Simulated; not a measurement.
`[SiH3][O][GeH2][SiH3]` + `[SiH3]C1=CN1` → `[SiH3]C1=CN1[SiH3]` + `[OH][GeH2][SiH3]`  (ligand exchange at the Si–O bond)

Program: an electronic-structure code. Geometries: PBE0-D4/def2-TZVP. ΔE: electronic, gas phase. CCSD(T)/CBS is the MP2 limit (def2-TZVPP, def2-QZVPP) plus CCSD(T) − MP2 in def2-TZVPP, frozen cores. DFT in def2-TZVPP. B3LYP here is the variant with VWN-RPA as its local correlation; programs differ in this. For Ge outer-core shells are correlated without core-valence functions, which leaves a few kJ/mol of doubt a bond. Scalar relativity is left out up to krypton. Each species was taken in one conformer, which may not be the lowest.

```csv
level,ΔE (kJ/mol),difference from CCSD(T)/CBS
r2SCAN-D4,73.5,-4.9
B3LYP-D4,74.8,-3.6
ωB97X-V,80.5,2.1
ωB97M-V,78.2,-0.2
B2PLYP,77.7,-0.7
HF/def2-TZVPP,97.1,18.7
CCSD/def2-TZVPP,84.1,5.7
CCSD(T)/def2-TZVPP,79.6,1.2
HF/CBS(def2),97.7,19.3
MP2/CBS(def2),74.9,-3.5
CCSD(T)/CBS,78.4,0
```

Largest T1 diagnostic among the species: 0.014.

From PBE to PBE0 (25 % exact exchange), in def2-TZVPP and without D4, ΔE moves by +7.7 kJ/mol. In def2-TZVPP, CCSD(T) changes the Hartree–Fock value by −17.6 kJ/mol (the triples alone add −4.6 kJ/mol) and MP2 changes it by −21.0 kJ/mol. The D4 term adds −3.0 kJ/mol with B3LYP and −1.6 kJ/mol with PBE0; it sums over pairs of atoms, weighted by their polarisabilities, and B3LYP, whose exchange is more repulsive, gets the larger term.

CCSD(T)/CBS has its own doubt, a few kJ/mol and more with outer-core shells, so smaller differences from it don't rank the levels.

Wall-clock times of runs on species here (9 to 12 atoms): PBE0-D4/def2-TZVPP single point (4 runs), 1.8 to 3.4 s each on 2 to 4 threads; B97M-V/def2-TZVPP single point (2 runs), 4.4 to 12 s each on 2 threads; MP2/def2-QZVPP single point (4 runs), 21 to 28 s each on 2 to 4 threads; CCSD(T)/def2-TZVPP single point (4 runs), 45 s to 3.5 min each on 2 to 4 threads. They ran on Arm Neoverse V1 or Arm Neoverse V2 (where recorded). Some hosts were shared with other jobs. The program was a development build.
